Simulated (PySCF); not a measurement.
Continuum solvent and chemical shifts

Geometry:
```json
{"atom": "C1", "x (Å)": "-2.843", "y (Å)": "-1.282", "z (Å)": "0.743"}
{"atom": "N2", "x (Å)": "-2.103", "y (Å)": "-0.344", "z (Å)": "-0.064"}
{"atom": "C3", "x (Å)": "-2.877", "y (Å)": "0.247", "z (Å)": "-1.125"}
{"atom": "Si4", "x (Å)": "-0.722", "y (Å)": "0.484", "z (Å)": "0.609"}
{"atom": "C5", "x (Å)": "0.488", "y (Å)": "-0.730", "z (Å)": "1.435"}
{"atom": "C6", "x (Å)": "1.922", "y (Å)": "-0.236", "z (Å)": "1.185"}
{"atom": "C7", "x (Å)": "2.195", "y (Å)": "0.020", "z (Å)": "-0.305"}
{"atom": "Si8", "x (Å)": "0.842", "y (Å)": "1.183", "z (Å)": "-0.988"}
{"atom": "H9", "x (Å)": "-2.189", "y (Å)": "-1.761", "z (Å)": "1.487"}
{"atom": "H10", "x (Å)": "-3.688", "y (Å)": "-0.814", "z (Å)": "1.291"}
{"atom": "H11", "x (Å)": "-3.268", "y (Å)": "-2.087", "z (Å)": "0.115"}
{"atom": "H12", "x (Å)": "-3.293", "y (Å)": "-0.535", "z (Å)": "-1.788"}
{"atom": "H13", "x (Å)": "-2.248", "y (Å)": "0.902", "z (Å)": "-1.747"}
{"atom": "H14", "x (Å)": "-3.732", "y (Å)": "0.853", "z (Å)": "-0.759"}
{"atom": "H15", "x (Å)": "-1.085", "y (Å)": "1.567", "z (Å)": "1.595"}
{"atom": "H16", "x (Å)": "0.345", "y (Å)": "-1.715", "z (Å)": "0.957"}
{"atom": "H17", "x (Å)": "0.295", "y (Å)": "-0.859", "z (Å)": "2.512"}
{"atom": "H18", "x (Å)": "2.089", "y (Å)": "0.700", "z (Å)": "1.751"}
{"atom": "H19", "x (Å)": "2.652", "y (Å)": "-0.959", "z (Å)": "1.589"}
{"atom": "H20", "x (Å)": "3.207", "y (Å)": "0.423", "z (Å)": "-0.466"}
{"atom": "H21", "x (Å)": "2.138", "y (Å)": "-0.930", "z (Å)": "-0.864"}
{"atom": "H22", "x (Å)": "1.252", "y (Å)": "2.620", "z (Å)": "-0.878"}
{"atom": "H23", "x (Å)": "0.506", "y (Å)": "0.900", "z (Å)": "-2.419"}
```

GIAO PBE0/pcSseg-1 in PySCF on one PBE0-D3(BJ)/def2-SVP conformer, non-relativistic, equivalent nuclei averaged. Solvents enter as an IEF-PCM continuum (chloroform with ε = 4.7) around the gas-phase geometry. Shifts are referred to TMS computed in the same medium.

Gas phase, δ in ppm: C1/C3 41.7, C6 25.2, C5 18.0, C7 11.2, Si4 -4.0, Si8 -70.7, H15 5.00, H23 3.76, H22 3.56, H9/H10/H11/H12/H13/H14 2.45, H19 2.23, H17 1.48, H20 1.29, H18 0.98. Dipole moment 1.03 D.

(1) How does each δ change in the continuum?

(2) Which of the listed nuclei move most (in ppm), and what does the model miss? (N and O are left out, as their reference compounds move with the solvent too.)

Results:

(1) 
```tsv
atoms	environment	Δδ, chloroform
C1/C3	methyl carbon bonded to N	+0.4
C6	sp3 CH2 in a ring	+0.4
C5	sp3 CH2 bonded to Si	+0.7
C7	sp3 CH2 bonded to Si	+0.5
Si4	silicon bonded to C, N, Si, H, in a 5-membered ring	0.0
Si8	silicon bonded to C, Si, 2 H, in a 5-membered ring	+0.3
H15	hydrogen on a silicon bonded to C, N, Si, in a 5-membered ring	-0.12
H23	hydrogen on a silicon bonded to C, Si, in a 5-membered ring	-0.07
H22	hydrogen on a silicon bonded to C, Si, in a 5-membered ring	-0.11
H9/H10/H11/H12/H13/H14	hydrogen on a methyl carbon bonded to N	+0.03
H19	hydrogen on an sp3 CH2 in a ring	-0.01
H17	hydrogen on an sp3 CH2 bonded to Si	+0.06
H20	hydrogen on an sp3 CH2 bonded to Si	+0.03
H18	hydrogen on an sp3 CH2 in a ring	+0.03
```

Changes are relative to the gas phase. The dipole moment becomes 1.24 D in chloroform.

(2) C5 (sp3 CH2 bonded to Si, +0.7 ppm) in chloroform. A continuum only polarises the solute; specific hydrogen bonds, the anisotropy of aromatic solvents and changes of geometry or conformer are outside it.

Two timed runs behind this (PBE0/pcSseg-1 NMR shielding; inputs of 23 atoms) took 47 s of wall time each, on one thread of Arm Neoverse V1. The hosts were shared, so the times are rough.
